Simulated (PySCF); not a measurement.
The 7-electron isoelectronic series, non-relativistic

Calculated with PySCF 2.14 from differences of total energies of unrestricted determinants, without spin-orbit coupling. Each ion has its own even-tempered basis scaled to its charge (17s10p5d5f4g for the first); frozen: nothing. Ionisation energies in eV, correlation energies of the ion in mhartree.

```json
{"ion": "Th⁸³⁺", "configuration": "[He] 2s2 2p3 (4S)", "UHF": "24929.9", "LDA": "24918.7", "PBE": "24921.6", "PBE0": "24924.0", "r2SCAN": "24929.6", "MP2 (all electrons)": "24927.2", "E_corr MP2": "-214.9", "NIST (with spin-orbit, Breit and QED)": "25360 ± 190 (t)"}
{"ion": "U⁸⁵⁺", "configuration": "[He] 2s2 2p3 (4S)", "UHF": "26108.6", "LDA": "26097.1", "PBE": "26100.1", "PBE0": "26102.6", "r2SCAN": "26108.2", "MP2 (all electrons)": "26105.8", "E_corr MP2": "-214.8", "NIST (with spin-orbit, Breit and QED)": "26590 ± 220 (t)"}
{"ion": "Pu⁸⁷⁺", "configuration": "[He] 2s2 2p3 (4S)", "UHF": "27314.5", "LDA": "27302.6", "PBE": "27305.8", "PBE0": "27308.3", "r2SCAN": "27314.1", "MP2 (all electrons)": "27311.7", "E_corr MP2": "-215.2", "NIST (with spin-orbit, Breit and QED)": "27840 ± 250 (t)"}
{"ion": "Am⁸⁸⁺", "configuration": "[He] 2s2 2p3 (4S)", "UHF": "27927.7", "LDA": "27915.6", "PBE": "27918.8", "PBE0": "27921.4", "r2SCAN": "27927.3", "MP2 (all electrons)": "27924.8", "E_corr MP2": "-215.2", "NIST (with spin-orbit, Breit and QED)": "28500 ± 300 (t)"}
{"ion": "Cm⁸⁹⁺", "configuration": "[He] 2s2 2p3 (4S)", "UHF": "28547.7", "LDA": "28535.4", "PBE": "28538.7", "PBE0": "28541.3", "r2SCAN": "28547.2", "MP2 (all electrons)": "28544.7", "E_corr MP2": "-215.2", "NIST (with spin-orbit, Breit and QED)": "29100 ± 300 (t)"}
{"ion": "Cf⁹¹⁺", "configuration": "[He] 2s2 2p3 (4S)", "UHF": "29808.0", "LDA": "29795.5", "PBE": "29798.8", "PBE0": "29801.4", "r2SCAN": "29807.5", "MP2 (all electrons)": "29804.9", "E_corr MP2": "-215.1", "NIST (with spin-orbit, Breit and QED)": "30500 ± 300 (t)"}
{"ion": "Fm⁹³⁺", "configuration": "[He] 2s2 2p3 (4S)", "UHF": "31095.6", "LDA": "31082.7", "PBE": "31086.1", "PBE0": "31088.8", "r2SCAN": "31095.0", "MP2 (all electrons)": "31092.4", "E_corr MP2": "-215.5", "NIST (with spin-orbit, Breit and QED)": "31800 ± 400 (t)"}
{"ion": "No⁹⁵⁺", "configuration": "[He] 2s2 2p3 (4S)", "UHF": "32410.3", "LDA": "32397.1", "PBE": "32400.7", "PBE0": "32403.4", "r2SCAN": "32409.8", "MP2 (all electrons)": "32407.1", "E_corr MP2": "-215.5", "NIST (with spin-orbit, Breit and QED)": "33200 ± 400 (t)"}
{"ion": "Sg⁹⁹⁺", "configuration": "[He] 2s2 2p3 (4S)", "UHF": "35121.5", "LDA": "35107.6", "PBE": "35111.4", "PBE0": "35114.2", "r2SCAN": "35120.8", "MP2 (all electrons)": "35118.1", "E_corr MP2": "-215.5", "NIST (with spin-orbit, Breit and QED)": "36100 ± 500 (t)"}
```

Interpolate the row of Rf⁹⁷⁺.

configuration [He] 2s2 2p3 (4S); UHF 33752.3; LDA 33738.8; PBE 33742.4; PBE0 33745.2; r2SCAN 33751.7; MP2 (all electrons) 33749.0; E_corr MP2 -215.5; NIST (with spin-orbit, Breit and QED) 34600 ± 400 (t).

Each ion has its own basis, so a series isn't perfectly smooth.

NIST values marked (s) are semi-empirical, (t) theoretical. Open shells are high-spin determinants of the terms that Hund's rules give; for the heavier ions, far from LS coupling, these are not the ground levels.

All relativistic terms are absent from the calculated values; where these lie close to NIST, scalar and spin-orbit shifts of opposite sign can cancel.
